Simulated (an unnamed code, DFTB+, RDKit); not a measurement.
Species: C5H8, charge 0, multiplicity 1. SMILES: C=C/C=C\C

Atoms: C1, C2, C3, C4, C5, H6, H7, H8, H9, H10, H11, H12, H13. Bonds: C1-C2, C1-H6, C1-H7, C2-C3, C2-H8, C3-C4, C3-H9, C4-C5, C4-H10, C5-H11, C5-H12, C5-H13.

Bond lengths (Å) and angles (degrees) optimised at MMFF94 with RDKit; SCC-DFTB with DFTB+; HF/6-31G* with the unnamed code; B3LYP/6-31G* with the unnamed code, each started from the B3LYP-D3(BJ)/def2-TZVP structure (unnamed code) of the last column. A row stands for all coordinates that are equal there; 13 of 25 kinds are shown. 6-31G* holds six Cartesian d functions. No wavenumbers were computed at MMFF94, SCC-DFTB, so these may be saddle points.

| coordinate | MMFF94 | SCC-DFTB | HF/6-31G* | B3LYP/6-31G* | B3LYP-D3(BJ)/def2-TZVP |
|---|---|---|---|---|---|
| C1-C2 | 1.339 | 1.343 | 1.323 | 1.342 | 1.335 |
| C1-H6 | 1.086 | 1.093 | 1.075 | 1.086 | 1.082 |
| C1-H7 | 1.086 | 1.094 to 1.101 | 1.076 | 1.088 | 1.084 |
| C2-C3 | 1.443 | 1.453 | 1.468 | 1.457 | 1.451 |
| C3-C4 | 1.342 | 1.349 | 1.327 | 1.346 | 1.339 |
| C3-H9 | 1.090 | 1.102 | 1.078 | 1.090 | 1.086 |
| C4-C5 | 1.495 | 1.483 | 1.503 | 1.501 | 1.495 |
| C5-H11 | 1.095 | 1.102 | 1.087 | 1.099 | 1.094 |
| C1-C2-C3 | 122.7 | 122.6 | 123.4 | 123.8 | 123.8 |
| C2-C3-C4 | 126.5 | 125.7 | 127.3 | 127.1 | 126.8 |
| C3-C4-C5 | 128.6 | 126.4 | 128.3 | 127.8 | 127.5 |
| C2-C1-H6 | 120.4 | 121.4 | 121.7 | 121.8 | 121.7 |
| C2-C1-H7 | 122.3 | 121.4 | 121.8 | 121.6 | 121.4 |

A range marks coordinates that this level makes unequal.

Mean signed difference of all 12 bond lengths from B3LYP-D3(BJ)/def2-TZVP: MMFF94 0.001 Å, SCC-DFTB 0.008 Å, HF/6-31G* -0.005 Å, B3LYP/6-31G* 0.005 Å.
